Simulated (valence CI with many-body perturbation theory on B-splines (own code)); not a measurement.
## E1 line list for Ts85+

Calculated by valence CI with perturbative core correlation (CI+MBPT): four valence electrons over a frozen Dirac-Fock core [Ar] 3d10, a basis of 11 s, 11 p, 9 d, 7 f, 5 g, 2 h, 1 i functions for each j, with the one-electron correlation potential Σ1 (screened to all orders), the two-electron term Σ2, the three-electron term Σ3, Breit, model QED; selected single and double excitations, second order for the rest (own B-spline code, finite nucleus).

The last digits are not significant, and no measured levels were compared; by estimate large intervals hold to a few tenths of a per cent, small ones and those within an open d or f shell to about a per cent. The start configuration was taken from a lighter ion of the sequence.

Lines 201 to 250 of 288 in falling wavelength, among levels below 248.66 Ry, chosen from the strongest by gf and those to the six lowest levels. Wavelengths and rates use the calculated energies. Electric multipoles are in the length gauge, E1 and E2 with the static RPA response of the core. Weak lines are less certain than strong ones. Lines between different terms over intervals too small for the method are left out, as are lines whose strength nearly cancels. Where a level lies close to another of its J and parity, the split of strength between their lines is uncertain. The highest levels of a list are the least certain.

Levels are named by their leading jj configuration (3d3/2^4 stands for four electrons in 3d with j = 3/2), which in mixed levels can hold well under half, so a name can repeat and another be missing. Letters in brackets count levels of one name in rising energy.

| λ vac (Å) | Upper | Lower | A (s⁻¹) | S (a.u.) with core polarisation | S without |
| --- | --- | --- | --- | --- | --- |
| 7.811 | (4s 4p1/2 4p3/2 4d3/2) J=1 [d] | (4s 4p1/2^2 4p3/2) J=1 | 9.25e+13 | 6.53e-02 | 6.83e-02 |
| 7.811 | (4s^2 4p3/2 4d3/2) J=2 | (4s^2 4p1/2 4p3/2) J=1 | 3.45e+13 | 4.06e-02 | 4.25e-02 |
| 7.810 | (4s^2 4d3/2 4d5/2) J=3 | (4s^2 4p1/2 4d5/2) J=3 | 2.53e+13 | 4.16e-02 | 4.35e-02 |
| 7.806 | (4s 4p1/2 4p3/2 4d3/2) J=1 [c] | (4s 4p1/2^2 4p3/2) J=2 | 3.95e+13 | 2.78e-02 | 2.91e-02 |
| 7.805 | (4s 4p1/2 4p3/2 4d3/2) J=3 [c] | (4s 4p1/2^2 4p3/2) J=2 | 4.12e+13 | 6.76e-02 | 7.07e-02 |
| 7.805 | (4s 4p1/2 4d3/2^2) J=1 [b] | (4s 4p1/2^2 4d3/2) J=2 | 4.34e+12 | 3.05e-03 | 3.19e-03 |
| 7.801 | (4s 4p1/2 4p3/2 4d3/2) J=2 [d] | (4s 4p1/2^2 4p3/2) J=1 | 5.63e+13 | 6.59e-02 | 6.90e-02 |
| 7.796 | (4s^2 4d3/2 4d5/2) J=3 | (4s^2 4p1/2 4d5/2) J=2 | 1.69e+13 | 2.76e-02 | 2.89e-02 |
| 7.794 | (4s^2 4p3/2 4f5/2) J=1 | (4s^2 4p1/2 4d5/2) J=2 | 2.39e+13 | 1.68e-02 | 1.75e-02 |
| 7.793 | (4s^2 4d3/2 4d5/2) J=2 | (4s^2 4p1/2 4d5/2) J=3 | 9.11e+12 | 1.06e-02 | 1.11e-02 |
| 7.790 | (4s^2 4p3/2 4d3/2) J=0 | (4s^2 4p1/2 4p3/2) J=1 | 6.87e+13 | 1.60e-02 | 1.68e-02 |
| 7.789 | (4s^2 4p3/2 4d3/2) J=1 | (4s^2 4p1/2 4p3/2) J=1 | 6.29e+13 | 4.40e-02 | 4.61e-02 |
| 7.786 | (4s 4p1/2 4p3/2 4d3/2) J=0 [b] | (4s 4p1/2^2 4p3/2) J=1 | 7.32e+13 | 1.71e-02 | 1.78e-02 |
| 7.784 | (4s^2 4d3/2 4d5/2) J=1 | (4s^2 4p1/2 4d5/2) J=2 | 4.91e+13 | 3.43e-02 | 3.59e-02 |
| 7.781 | (4s^2 4p1/2 4d3/2) J=1 | (4s^2 4p1/2^2) J=0 | 9.66e+13 | 6.74e-02 | 7.04e-02 |
| 7.779 | (4s 4p1/2 4d3/2^2) J=2 [b] | (4s 4p1/2^2 4d3/2) J=2 | 1.07e+14 | 1.24e-01 | 1.30e-01 |
| 7.779 | (4s^2 4d3/2 4d5/2) J=2 | (4s^2 4p1/2 4d5/2) J=2 | 3.24e+13 | 3.76e-02 | 3.94e-02 |
| 7.775 | (4s 4p1/2 4d3/2^2) J=1 [a] | (4s 4p1/2^2 4d3/2) J=1 | 2.19e+13 | 1.53e-02 | 1.60e-02 |
| 7.765 | (4s 4p1/2 4d3/2^2) J=1 [b] | (4s 4p1/2^2 4d3/2) J=1 | 8.61e+13 | 5.97e-02 | 6.24e-02 |
| 7.739 | (4s 4p1/2 4d3/2^2) J=2 [b] | (4s 4p1/2^2 4d3/2) J=1 | 1.34e+13 | 1.53e-02 | 1.60e-02 |
| 7.721 | (4s^2 4d3/2^2) J=2 | (4s^2 4p1/2 4d3/2) J=2 | 6.55e+13 | 7.45e-02 | 7.79e-02 |
| 7.688 | (4s 4p1/2 4p3/2 4d3/2) J=1 [d] | (4s 4p1/2^2 4p3/2) J=2 | 6.53e+11 | 4.39e-04 | 4.60e-04 |
| 7.679 | (4s 4p1/2 4p3/2 4d3/2) J=2 [d] | (4s 4p1/2^2 4p3/2) J=2 | 3.69e+12 | 4.13e-03 | 4.31e-03 |
| 7.406 | (4s^2 4d3/2^2) J=2 | (4s 4p1/2^2 4p3/2) J=1 | 3.18e+10 | 3.19e-05 | 3.35e-05 |
| 7.398 | (4s 4p1/2 4p3/2 4d5/2) J=2 [a] | (4s^2 4p1/2 4d3/2) J=2 | 3.68e+10 | 3.68e-05 | 3.83e-05 |
| 7.319 | (4s 4p1/2 4p3/2 4d5/2) J=3 [b] | (4s^2 4p1/2 4d3/2) J=2 | 1.59e+09 | 2.15e-06 | 2.24e-06 |
| 7.307 | (4s 4p1/2 4p3/2 4d5/2) J=1 [a] | (4s^2 4p1/2 4d3/2) J=2 | 1.14e+11 | 6.60e-05 | 6.86e-05 |
| 7.296 | (4s^2 4d3/2^2) J=2 | (4s 4p1/2^2 4p3/2) J=2 | 2.84e+09 | 2.72e-06 | 2.82e-06 |
| 7.288 | (4s 4p1/2 4p3/2 4d5/2) J=2 [b] | (4s^2 4p1/2 4d3/2) J=2 | 4.26e+11 | 4.07e-04 | 4.24e-04 |
| 7.267 | (4s 4p1/2 4p3/2 4d5/2) J=3 [c] | (4s^2 4p1/2 4d3/2) J=2 | 3.39e+09 | 4.49e-06 | 4.69e-06 |
| 7.242 | (4s 4p1/2 4p3/2 4d5/2) J=1 [b] | (4s^2 4p1/2 4d3/2) J=2 | 8.78e+09 | 4.93e-06 | 5.00e-06 |
| 7.191 | (4s 4p1/2 4p3/2 4d5/2) J=1 [c] | (4s^2 4p1/2 4d3/2) J=2 | 3.74e+10 | 2.06e-05 | 2.12e-05 |
| 7.181 | (4s 4p1/2 4p3/2 4d5/2) J=2 [c] | (4s^2 4p1/2 4d3/2) J=2 | 6.59e+09 | 6.02e-06 | 6.27e-06 |
| 7.174 | (4s 4p1/2 4p3/2 4d5/2) J=3 [d] | (4s^2 4p1/2 4d3/2) J=2 | 8.49e+09 | 1.08e-05 | 1.13e-05 |
| 7.162 | (4s 4p1/2 4p3/2 4d5/2) J=2 [d] | (4s^2 4p1/2 4d3/2) J=2 | 1.72e+09 | 1.56e-06 | 1.63e-06 |
| 7.108 | (4s 4p1/2 4p3/2 4d5/2) J=2 [a] | (4s 4p1/2^2 4p3/2) J=1 | 2.79e+10 | 2.47e-05 | 2.57e-05 |
| 7.024 | (4s 4p1/2 4p3/2 4d5/2) J=1 [a] | (4s 4p1/2^2 4p3/2) J=1 | 4.64e+11 | 2.38e-04 | 2.49e-04 |
| 7.007 | (4s 4p1/2 4p3/2 4d5/2) J=2 [b] | (4s 4p1/2^2 4p3/2) J=1 | 3.78e+11 | 3.21e-04 | 3.35e-04 |
| 7.006 | (4s 4p1/2 4p3/2 4d5/2) J=2 [a] | (4s 4p1/2^2 4p3/2) J=2 | 2.14e+11 | 1.81e-04 | 1.89e-04 |
| 6.965 | (4s 4p1/2 4p3/2 4d5/2) J=3 [a] | (4s 4p1/2^2 4p3/2) J=2 | 3.35e+11 | 3.92e-04 | 4.10e-04 |
| 6.963 | (4s 4p1/2 4p3/2 4d5/2) J=1 [b] | (4s 4p1/2^2 4p3/2) J=1 | 1.15e+11 | 5.75e-05 | 6.02e-05 |
| 6.948 | (4s^2 4p3/2 4d5/2) J=2 | (4s^2 4p1/2 4p3/2) J=2 | 8.09e+10 | 6.69e-05 | 6.96e-05 |
| 6.935 | (4s 4p1/2 4p3/2 4d5/2) J=3 [b] | (4s 4p1/2^2 4p3/2) J=2 | 1.05e+11 | 1.21e-04 | 1.26e-04 |
| 6.925 | (4s 4p1/2 4p3/2 4d5/2) J=1 [a] | (4s 4p1/2^2 4p3/2) J=2 | 9.56e+09 | 4.70e-06 | 5.00e-06 |
| 6.922 | (4s^2 4p3/2 4d5/2) J=2 | (4s^2 4p1/2 4p3/2) J=1 | 1.73e+10 | 1.42e-05 | 1.48e-05 |
| 6.917 | (4s 4p1/2 4p3/2 4d5/2) J=1 [c] | (4s 4p1/2^2 4p3/2) J=1 | 1.20e+10 | 5.90e-06 | 6.24e-06 |
| 6.916 | (4s 4p1/2 4p3/2 4d5/2) J=0 | (4s 4p1/2^2 4p3/2) J=1 | 2.10e+12 | 3.43e-04 | 3.57e-04 |
| 6.908 | (4s 4p1/2 4p3/2 4d5/2) J=2 [b] | (4s 4p1/2^2 4p3/2) J=2 | 3.12e+11 | 2.53e-04 | 2.64e-04 |
| 6.908 | (4s 4p1/2 4p3/2 4d5/2) J=2 [c] | (4s 4p1/2^2 4p3/2) J=1 | 6.55e+09 | 5.33e-06 | 5.56e-06 |
| 6.890 | (4s 4p1/2 4p3/2 4d5/2) J=2 [d] | (4s 4p1/2^2 4p3/2) J=1 | 2.67e+11 | 2.16e-04 | 2.25e-04 |

The calculation behind this took 4.7 min of wall time on one thread of AMD EPYC 7R43 (Zen 3). The host was shared with other jobs.
